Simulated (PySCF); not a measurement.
## Nuclear quadrupole coupling in Si(NCO)4

Species: Si(NCO)4, C4N4O4Si.
Structure used (PBE0-D3(BJ)/def2-SVP), in Å, numbered top down from 1:
```
atom  x, y, z in Å
Si1    0.003   -0.012    0.005
N2     0.039    0.219    1.682
C3     0.079    0.353    2.872
O4     0.116    0.486    4.027
N5     1.584   -0.108   -0.593
C6     2.698   -0.130   -1.035
O7     3.780   -0.155   -1.463
N8    -0.794    1.293   -0.723
C9    -1.328    2.216   -1.269
O10   -1.849    3.112   -1.797
N11   -0.819   -1.449   -0.348
C12   -1.440   -2.451   -0.563
O13   -2.039   -3.426   -0.774
```

Field gradients from the PBE0/pcSseg-1 density (PySCF, non-relativistic), principal values in atomic units, ordered |Vxx| ≤ |Vyy| ≤ |Vzz|:

| atom | Vxx | Vyy | Vzz |
| --- | --- | --- | --- |
| N2 | -0.2606 | -0.2611 | 0.5216 |
| O4 | -0.3236 | -0.3254 | 0.6490 |
| N5 | -0.2602 | -0.2614 | 0.5216 |
| O7 | -0.3234 | -0.3248 | 0.6482 |
| N8 | -0.2600 | -0.2610 | 0.5210 |
| O10 | -0.3233 | -0.3245 | 0.6478 |
| N11 | -0.2606 | -0.2611 | 0.5218 |
| O13 | -0.3231 | -0.3242 | 0.6472 |

Task: Find the asymmetry η = (Vxx − Vyy)/Vzz and the couplings χ = eQV/h (234.96 MHz × Q in barn × V in au), with Q(14N) = 0.02044 b, Q(17O) = −0.0256 b.

Result: 
```json
{"atom": "N2", "environment": "nitrogen bonded to C and Si", "nucleus": "14N", "η": "0.00", "χzz (MHz)": "2.505", "χxx (MHz)": "-1.251", "χyy (MHz)": "-1.254"}
{"atom": "O4", "environment": "oxygen bonded to C", "nucleus": "17O", "η": "0.00", "χzz (MHz)": "-3.904", "χxx (MHz)": "1.946", "χyy (MHz)": "1.957"}
{"atom": "N5", "environment": "nitrogen bonded to C and Si", "nucleus": "14N", "η": "0.00", "χzz (MHz)": "2.505", "χxx (MHz)": "-1.250", "χyy (MHz)": "-1.255"}
{"atom": "O7", "environment": "oxygen bonded to C", "nucleus": "17O", "η": "0.00", "χzz (MHz)": "-3.899", "χxx (MHz)": "1.945", "χyy (MHz)": "1.954"}
{"atom": "N8", "environment": "nitrogen bonded to C and Si", "nucleus": "14N", "η": "0.00", "χzz (MHz)": "2.502", "χxx (MHz)": "-1.249", "χyy (MHz)": "-1.253"}
{"atom": "O10", "environment": "oxygen bonded to C", "nucleus": "17O", "η": "0.00", "χzz (MHz)": "-3.897", "χxx (MHz)": "1.945", "χyy (MHz)": "1.952"}
{"atom": "N11", "environment": "nitrogen bonded to C and Si", "nucleus": "14N", "η": "0.00", "χzz (MHz)": "2.506", "χxx (MHz)": "-1.252", "χyy (MHz)": "-1.254"}
{"atom": "O13", "environment": "oxygen bonded to C", "nucleus": "17O", "η": "0.00", "χzz (MHz)": "-3.893", "χxx (MHz)": "1.943", "χyy (MHz)": "1.950"}
```

The gradient is axial or nearly so (η below 0.05) at N2, O4, N5, O7, N8, O10, N11 and O13. 

Task: What is Vzz at N11 in SI units (1 au = 9.71736 × 10²¹ V/m²)?

Result: 0.5218 au = 5.070 × 10²¹ V/m².

Task: And the gradient at the other heavy atoms, for which no coupling is worked out here?

Result: 
```json
{"atom": "Si1", "environment": "silicon bonded to 4 N", "Vzz (au)": "-0.014", "η": "0.50"}
{"atom": "C3", "environment": "carbon bonded to N and O", "Vzz (au)": "-0.439", "η": "0.00"}
{"atom": "C6", "environment": "carbon bonded to N and O", "Vzz (au)": "-0.439", "η": "0.00"}
{"atom": "C9", "environment": "carbon bonded to N and O", "Vzz (au)": "-0.439", "η": "0.00"}
{"atom": "C12", "environment": "carbon bonded to N and O", "Vzz (au)": "-0.439", "η": "0.00"}
```

Geometry: PBE0-D3(BJ)/def2-SVP; no solvent, vibrations or thermal averaging. The basis is small and wasn't made for field gradients, so the couplings can be 20 % off.

Cost: the PBE0/pcSseg-1 NMR shielding run behind this (13 atoms in its input) took 57 s on 2 threads of Intel Xeon Platinum 8259CL, with a peak memory of 2.1 GiB. The host was shared with other jobs, which can slow a run.
